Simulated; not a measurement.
All-electron atom: Bk in [Rn] 5f9 7s2. Method: scalar-relativistic Kohn-Sham, revPBE, spin-polarised, spherical densities, finite nucleus; open shells are filled with parallel spins first (spin-orbit coupling, left out, can overturn this in heavy ions); Fermi nuclear charge, rms radius 5.82 fm (estimated from 0.836 A^(1/3) + 0.57 fm); computed with a radial shooting solver on a logarithmic mesh with Libxc functionals.

X-ray form factor f0, the Fourier transform of the density (f0(0) = 97):

sin(theta)/lambda (1/angstrom),f0 (electrons)
0.05,95.406
0.1,91.640
0.15,87.098
0.2,82.345
0.25,77.604
0.3,73.057
0.4,64.997
0.5,58.392
0.6,52.927
0.8,44.305
1,37.808
1.25,31.568
1.5,26.548
2,19.187

Run time: the calculation behind this took 0.37 s (wall time) on one thread (processor not recorded).
